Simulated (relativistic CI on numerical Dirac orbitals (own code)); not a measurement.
# Og³⁹⁺: computed level list

These numbers are calculated, not measured: Dirac-Coulomb-Breit CI, orbitals from a KLI potential per configuration, QED by a radiative potential, unscaled Slater integrals (own radial code, finite nucleus).

Configuration list (outside the closed core [Kr] 4d10 4f14): 5s2 5p6 5d10 5f, 5s2 5p6 5d10 6s, 5s2 5p6 5d10 5g, 5s2 5p6 5d9 5f2, 5s2 5p6 5d10 6p, 5s2 5p6 5d9 5f 6s, 5s2 5p6 5d9 5f 5g, 5s2 5p6 5d10 6d, 5s2 5p5 5d10 5f2, 5s2 5p6 5d9 5f 6p, 5s2 5p6 5d10 6f, 5s2 5p6 5d10 7s, 5s2 5p5 5d10 5f 5g, 5s2 5p6 5d10 7p, 5s 5p6 5d10 5f2, 5s2 5p6 5d10 6g, 5s2 5p5 5d10 5f 6s, 5s2 5p6 5d10 7d, 5s2 5p6 5d10 8s, 5s 5p6 5d10 5f 5g. Double excitations out of closed p, d and f shells are left out; levels of such configurations are missing from the list, as are those of other unlisted configurations, and high levels can miss mixing partners.

The lowest level is 5s2 5p6 5d10 5f 2F°_5/2, with 100 % of that term; Hund's rules for 5s2 5p6 5d10 5f give 2F° with J = 5/2, in agreement.

| No. | Configuration | Term | J | E (cm⁻¹) | % | Next component (%) | Landé g | jj configuration (%) |
| --- | --- | --- | --- | --- | --- | --- | --- | --- |
| 1 | 5s2 5p6 5d10 5f | 2F° | 5/2 | 0 | 100 |  | 0.853 | 5f5/2 (100) |
| 2 | 5s2 5p6 5d10 5f | 2F° | 7/2 | 108215 | 100 |  | 1.139 | 5f7/2 (100) |
| 3 | 5s2 5p6 5d10 6s | 2S | 1/2 | 346551 | 100 |  | 1.997 | 6s (100) |
| 4 | 5s2 5p6 5d10 6p | 2P° | 1/2 | 843175 | 99 | 1 5s2 5p6 5d9 5f 6s 2P° | 0.662 | 6p1/2 (99) |
| 5 | 5s2 5p6 5d9 5f2 | 4F | 5/2 | 1814780 | 37 | 28 4G | 0.923 | 5d5/2^5 5f5/2^2 (98) |
| 6 | 5s2 5p6 5d9 5f2 | 4F | 3/2 | 1817345 | 85 | 11 2D | 0.471 | 5d5/2^5 5f5/2^2 (93) |
| 7 | 5s2 5p6 5d9 5f2 | 4G | 7/2 | 1833949 | 34 | 24 2F | 0.990 | 5d5/2^5 5f5/2^2 (95) |
| 8 | 5s2 5p6 5d9 5f2 | 2K | 13/2 | 1847992 | 44 | 32 4K | 0.977 | 5d5/2^5 5f5/2^2 (99) |
| 9 | 5s2 5p6 5d9 5f2 | 4H | 9/2 | 1855443 | 31 | 25 2G | 0.987 | 5d5/2^5 5f5/2^2 (98) |
| 10 | 5s2 5p6 5d9 5f2 | 4G | 5/2 | 1858113 | 25 | 24 4F | 1.002 | 5d5/2^5 5f5/2^2 (95) |
| 11 | 5s2 5p6 5d9 5f2 | 4I | 11/2 | 1866980 | 31 | 26 2I | 0.974 | 5d5/2^5 5f5/2^2 (99) |
| 12 | 5s2 5p6 5d9 5f2 | 4D | 3/2 | 1876950 | 35 | 19 4F | 1.104 | 5d5/2^5 5f5/2^2 (93) |
| 13 | 5s2 5p6 5d9 5f2 | 4G | 7/2 | 1880574 | 33 | 23 2F | 1.018 | 5d5/2^5 5f5/2^2 (95) |
| 14 | 5s2 5p6 5d9 5f2 | 4P | 1/2 | 1891116 | 56 | 22 4D | 1.804 | 5d5/2^5 5f5/2^2 (92) |
| 15 | 5s2 5p6 5d9 5f2 | 2H | 9/2 | 1897371 | 29 | 25 4H | 1.002 | 5d5/2^5 5f5/2^2 (97) |
| 16 | 5s2 5p6 5d9 5f2 | 4F | 7/2 | 1913535 | 38 | 29 4D | 1.192 | 5d5/2^5 5f5/2 5f7/2 (98) |
| 17 | 5s2 5p6 5d9 5f2 | 4F | 9/2 | 1931684 | 45 | 34 4G | 1.211 | 5d5/2^5 5f5/2 5f7/2 (94) |
| 18 | 5s2 5p6 5d9 5f2 | 4K | 15/2 | 1938308 | 71 | 24 2K | 1.086 | 5d5/2^5 5f5/2 5f7/2 (100) |
| 19 | 5s2 5p6 5d9 5f2 | 4F | 5/2 | 1939107 | 43 | 37 2F | 0.990 | 5d5/2^5 5f5/2 5f7/2 (82) |
| 20 | 5s2 5p6 5d9 5f2 | 2D | 5/2 | 1942458 | 26 | 25 4D | 1.167 | 5d5/2^5 5f5/2^2 (74) |
| 21 | 5s2 5p6 5d9 5f2 | 2G | 7/2 | 1945391 | 40 | 35 4D | 1.114 | 5d5/2^5 5f5/2 5f7/2 (95) |
| 22 | 5s2 5p6 5d9 5f2 | 4H | 11/2 | 1947258 | 49 | 34 4G | 1.159 | 5d5/2^5 5f5/2 5f7/2 (98) |
| 23 | 5s2 5p6 5d9 5f2 | 4H | 13/2 | 1954922 | 40 | 33 2I | 1.129 | 5d5/2^5 5f5/2 5f7/2 (98) |
| 24 | 5s2 5p6 5d9 5f2 | 2L | 17/2 | 1962404 | 69 | 31 4K | 1.091 | 5d5/2^5 5f5/2 5f7/2 (96) |
| 25 | 5s2 5p6 5d9 5f2 | 2H | 9/2 | 1964138 | 46 | 30 2G | 1.002 | 5d5/2^5 5f5/2 5f7/2 (97) |
| 26 | 5s2 5p6 5d9 5f2 | 4D | 5/2 | 1965436 | 35 | 30 2F | 1.157 | 5d5/2^5 5f5/2 5f7/2 (93) |
| 27 | 5s2 5p6 5d9 5f2 | 2G | 7/2 | 1969657 | 32 | 26 2F | 1.033 | 5d5/2^5 5f5/2 5f7/2 (87) |
| 28 | 5s2 5p6 5d9 5f2 | 2D | 3/2 | 1971859 | 60 | 15 2P | 0.929 | 5d5/2^5 5f5/2 5f7/2 (95) |
| 29 | 5s2 5p6 5d9 5f2 | 4G | 9/2 | 1972243 | 50 | 23 2H | 1.103 | 5d5/2^5 5f5/2 5f7/2 (97) |
| 30 | 5s2 5p6 5d9 5f2 | 4I | 13/2 | 1972385 | 43 | 27 2K | 1.059 | 5d5/2^5 5f5/2 5f7/2 (100) |

Energies count from the lowest computed level; ° marks odd parity. Filled j subshells are mostly left out of the jj labels.

The mean weight of the leading LS term, summed over parents, in these 30 levels is 51 %, and that of the leading jj configuration (from the same eigenvectors) 95 %, so jj coupling describes them better and the LS labels are nominal.

At this charge transitions that keep the count of f electrons are usually good to a few per cent. Terms inside the open d or f shell come out 10 to 20 % too wide with unscaled integrals. Levels that differ in their count of f electrons can be misplaced by several ten thousand cm⁻¹, since the correlation energy of f electrons is missing or only estimated; rates across such gaps can be off by orders of magnitude.

LS names give the leading component of a level, which can be under half, so a name can repeat, a term be missing and a line seem to break the LS rules.

The run behind this took 2.1 s of wall time on one thread of Arm Neoverse V2. The host was shared, so the time is rough.
